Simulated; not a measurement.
Values are calculated unless marked as measured or tabulated.
Q: The hassium ion Hs4+ is in [Rn] 5f14 6d(3/2: 4, 5/2: 0). Code: a radial shooting solver on a logarithmic mesh with Libxc functionals. Model: Dirac Kohn-Sham, relativistic LDA (MacDonald-Vosko exchange, VWN5 correlation), spin-unpolarised, spherical densities, finite nucleus; Fermi nuclear charge, rms radius of each element as measured or else 0.836 A^(1/3) + 0.57 fm. Sub-shells are occupied by j as written (lower j first in brackets). One electron is removed from 6d3/2, 5f5/2, 5f7/2, 6p3/2 in turn, with full relaxation. Which removal costs least, and what does each cost?

A: 6d3/2 51.835 eV; 6p3/2 89.624 eV; 5f7/2 92.982 eV; 5f5/2 97.645 eV. The 6d3/2 electron leaves first.

Cost: 5 timed runs behind this took 0.22 to 0.24 s of wall time each (median 0.22 s), on one thread (processor not recorded).
